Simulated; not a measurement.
Program: an electronic-structure code. Geometries: PBE0-D4/def2-TZVP. ΔE: electronic, gas phase. CCSD(T)/CBS adds triple-zeta CCSD(T) − MP2 to the extrapolated MP2 energy (def2 sets, frozen cores). This one scheme is used for every species. Functionals use def2-TZVPP. B3LYP here is the variant with VWN-RPA as its local correlation; programs differ in this. One conformer a species, not always the lowest.

Consider the cleavage of the Si–B bond: `FB(S)[SiH2][SiH3]` + `CBO` → `CBO[SiH2][SiH3]` + `FBS`.

`FB(S)[SiH2][SiH3]`:

Cartesian coordinates in Å:
```
F -1.227 1.448 -1.493
B -0.899 0.175 -1.291
S -0.620 -0.905 -2.698
Si -0.656 -0.533 0.592
Si 1.326 0.338 1.487
H -0.830 0.018 -3.656
H -1.801 -0.115 1.448
H -0.580 -2.020 0.582
H 2.484 -0.085 0.654
H 1.267 1.824 1.498
H 1.536 -0.145 2.878
```

`CBO`:

```xyz
8

C     0.127   -0.932    0.357
B    -0.140    0.414   -0.382
O     0.103    1.585    0.258
H     0.504   -0.801    1.373
H     0.844   -1.538   -0.209
H    -0.790   -1.530    0.396
H    -0.557    0.447   -1.513
H    -0.092    2.356   -0.280
```

`CBO[SiH2][SiH3]`:

Z-matrix (Å, degrees):
```
C
B 1 1.565
H 1 1.097 2 109.1
H 1 1.093 2 115.6 3 -122.0
H 1 1.095 2 110.0 3 114.9
O 2 1.356 1 123.7 3 118.0
H 2 1.203 1 120.5 3 -61.4
Si 6 1.659 2 133.9 1 0.6
Si 8 2.344 6 111.1 2 -72.5
H 8 1.490 6 110.3 2 49.9
H 8 1.485 6 106.4 2 167.1
H 9 1.487 8 110.6 6 -57.8
H 9 1.489 8 109.4 6 -177.7
H 9 1.488 8 110.5 6 62.6
```

`FBS`:

Z-matrix (Å, degrees):
```
B
F 1 1.322
S 1 1.794 2 117.9
H 1 1.194 2 119.5 3 -180.0
H 3 1.342 1 94.9 2 180.0
```

```csv
level,ΔE (kcal/mol)
B3LYP-D4,-20.8
ωB97X-V,-20.2
B3LYP,-20.2
BHLYP,-23.0
```

(1) What does CCSD(T)/CBS give? (An estimate is asked.)

Largest T1 diagnostic among the species: 0.015.

Answers

(1) Computed: -20.5 kcal/mol. The listed levels differ from it by -0.3, 0.3, 0.3, -2.5 kcal/mol.

At CCSD(T), def2-SVP lies +4.4 kcal/mol from the extrapolated value and def2-TZVPP +0.3 kcal/mol. From BLYP to BHLYP (50 % exact exchange), in def2-TZVPP and without D4, ΔE moves by −4.4 kcal/mol.

CCSD(T)/CBS has its own doubt, a few kJ/mol and more with outer-core shells, so smaller differences from it don't rank the levels.

Wall-clock times of runs on species here (5 to 14 atoms): PBE0-D4/def2-TZVPP single point (4 runs), 0.65 to 5.5 s each; CCSD(T)/def2-SVP single point (4 runs), 0.35 to 9 s each; B3LYP-D4/def2-TZVPP single point (4 runs), 0.9 to 8.5 s each; PBE0-D4/def2-TZVP relaxation (4 runs), 3.8 s to 3.9 min each; CCSD(T)/def2-TZVPP single point (4 runs), 4.3 s to 18 min each; PBE0-D4/def2-TZVP vibrational analysis (4 runs), 15 s to 4.1 min each. They ran on 2 to 4 threads of Arm Neoverse V1 or virtual AMD Turin (where recorded). Some hosts were shared with other jobs. The program was a development build.
